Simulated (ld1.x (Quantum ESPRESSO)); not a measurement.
PBE TM dataset for Po (Z = 84), fully relativistic all-electron reference.

ld1.x (Quantum ESPRESSO) 7.5 input, shortened:

```
&input
   title='Po', zed=84., rel=2, dft='PBE', iswitch=3,
   config='[Xe] 4f14 5d10 6s1.5 6p4.5 6d-2', rel_dist='average'
 /
 &inputp
   pseudotype=2, tm=.true., lloc=2,
   nlcc=.true.
 /
3
6S  1  0   1.50   0.00  1.45  1.45  0.0
6P  2  1   4.50   0.00  1.90  1.90  0.0
6D  3  2  -2.00  -0.15  1.85  1.85  0.0
 &test
   configts(1)='6s1.5 6p4.5'
 /
```

Open shells are filled in proportion to 2j + 1 (rel_dist='average').

Estimate the cutoffs (Ry, on a coarse ladder) from which the occupation-weighted sum of valence levels, in a spherical-Bessel basis at the reference potential, stays within 10 and 1 mRy of its value at 400 Ry.

60 Ry and 160 Ry.

Does the potential have ghost states?

Ghost states, extra bound levels that the all-electron valence spectrum of the same l lacks: s at -1015.2 eV, p3/2 at -457.7 eV, p1/2 at -447.9 eV. A true bound ghost makes a file unfit for plane-wave use.

Which valence shell sets the plane-wave cutoff?

6s: its level needs 120 Ry to come within 1 mRy, against 50 Ry for 6p.

Tests: 6s2 6p4; 6s2 6p3; 6s2 6p2; 6s0 6p6; 6s1 6p4; 6s2 6p4.3; 6s2 6p0. Which has the largest error in its energy relative to the reference configuration, and how large is it?

6s2 6p0, with -398 meV (all-electron minus pseudo) on +81.67 eV.

Run time: the calculation behind this needed 2.3 s of wall time on one thread (processor not recorded).
